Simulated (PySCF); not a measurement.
This PySCF input asks for the NMR shieldings of `CC(=O)[C@@H]1C[Si@@H](Cl)O[SiH2]1`, C4H9ClO2Si2; the geometry comes from GFN2-xTB.

```python
import basis_set_exchange as bse
import numpy as np
from pyscf import gto, dft
from pyscf.prop import nmr

atoms = """
C     2.530183    0.162548    0.441714
C     1.065499    0.512127    0.407355
O     0.561450    1.282389    1.200900
C     0.238052   -0.164061   -0.615533
C    -0.967836    0.719442   -0.942136
Si   -2.030773    0.716423    0.641219
Cl   -3.975405    0.641751    0.107070
O    -1.655645   -0.816365    1.149721
Si   -0.503139   -1.655767    0.383870
H     3.036867    0.722440   -0.344058
H     2.676614   -0.897741    0.253738
H     2.963222    0.440321    1.399179
H     0.821076   -0.450698   -1.489194
H    -1.528351    0.291625   -1.776354
H    -0.634725    1.711649   -1.247638
H    -1.904647    1.603226    1.771401
H    -1.082917   -2.614902   -0.547890
H     0.381714   -2.198089    1.400702
"""
names = dict.fromkeys(["C", "O", "Si", "Cl", "H"], "pcSseg-1")
basis = {el: gto.basis.parse(bse.get_basis(n, elements=[el], fmt="nwchem")) for el, n in names.items()}
mol = gto.M(atom=atoms, basis=basis, charge=0, verbose=0)
mf = dft.RKS(mol, xc="PBE0")
mf.grids.level = 2
mf.grids.alignment = dft.numint.BLKSIZE   # the property module wants whole blocks of grid points
mf.conv_tol = 1e-9
mf.kernel()

calc = nmr.RKS(mf)   # GIAO
C = mf.mo_coeff
Co = C[:, mf.mo_occ > 0]
resp = mf.gen_response(singlet=True, hermi=2)
def vind(x):   # induced exchange potential for any number of trial vectors
    d = np.einsum("pi,xij,qj->xpq", C, 2 * x.reshape(-1, C.shape[1], Co.shape[1]), Co, optimize=True)
    return np.einsum("xpq,pi,qj->xij", resp(d - d.transpose(0, 2, 1)), C, Co, optimize=True).ravel()
mo1, _ = nmr.rhf.solve_mo1(calc, with_cphf=vind)
sigma = calc.kernel(mo1)
for i, s in enumerate(sigma):   # ppm
    w = np.linalg.eigvalsh((s + s.T) / 2)
    print("%2d %-2s iso %8.1f  s11 %8.1f  s22 %8.1f  s33 %8.1f" % (i, mol.atom_pure_symbol(i), w.mean(), *w))
```

Question: Give the expected output.

Answer: 
```
 0 C  iso    156.0  s11    135.3  s22    140.9  s33    191.7
 1 C  iso    -31.3  s11   -115.9  s22    -82.2  s33    104.3
 2 O  iso   -281.7  s11   -807.5  s22   -380.1  s33    342.4
 3 C  iso    136.4  s11    108.0  s22    136.6  s33    164.7
 4 C  iso    162.2  s11    147.3  s22    169.0  s33    170.4
 5 Si iso    342.6  s11    306.7  s22    339.0  s33    382.1
 6 Cl iso    874.0  s11    775.8  s22    854.3  s33    991.9
 7 O  iso    280.0  s11    220.3  s22    296.7  s33    322.9
 8 Si iso    365.4  s11    334.2  s22    347.8  s33    414.3
 9 H  iso     29.5  s11     26.3  s22     28.0  s33     34.2
10 H  iso     29.4  s11     26.0  s22     30.0  s33     32.2
11 H  iso     29.6  s11     25.9  s22     27.4  s33     35.5
12 H  iso     28.7  s11     24.3  s22     28.8  s33     33.1
13 H  iso     30.8  s11     26.2  s22     29.3  s33     37.1
14 H  iso     30.5  s11     25.7  s22     29.1  s33     36.7
15 H  iso     25.6  s11     20.3  s22     24.7  s33     32.0
16 H  iso     26.7  s11     22.7  s22     24.5  s33     32.8
17 H  iso     27.0  s11     23.5  s22     25.1  s33     32.3
```

These numbers come from an equivalent density-fitted implementation of the same equations, which agrees with the script to about 0.01 ppm for H and up to a few tenths of a ppm for heavy atoms, so last digits may differ.

Question: Turn these shieldings into chemical shifts. δ = σ(ref) − σ, references computed at the same level: 13C (σ = 186.93 ppm) and 29Si (σ = 349.16 ppm) and 1H (σ = 31.72 ppm) vs TMS; H2O for 17O (σ = 336.08 ppm); HCl for 35Cl (σ = 949.78 ppm).

Answer: Averaging equivalent atoms: C 1: 218.2; C 3: 50.5; C 0: 31.0; C 4: 24.7; O 2: 617.8; O 7: 56.1; Si 5: 6.6; Si 8: -16.3; Cl 6: 76; H 15: 6.07; H 16: 5.05; H 17: 4.75; H 12: 2.99; H 9/10/11: 2.23; H 14: 1.24; H 13: 0.90 ppm. Unscaled 17O shifts of doubly bonded oxygen tend to come out too high, by tens of ppm or more. Experimental scales use liquid or dissolved standards, which lie at an offset from isolated H2O (liquid H2O: subtract about 36 ppm).

Size and cost of the density-fitted run: 219 basis functions, 94 s wall time on 1 thread of an Arm Neoverse N1, shared host; peak memory 1.1 GiB.
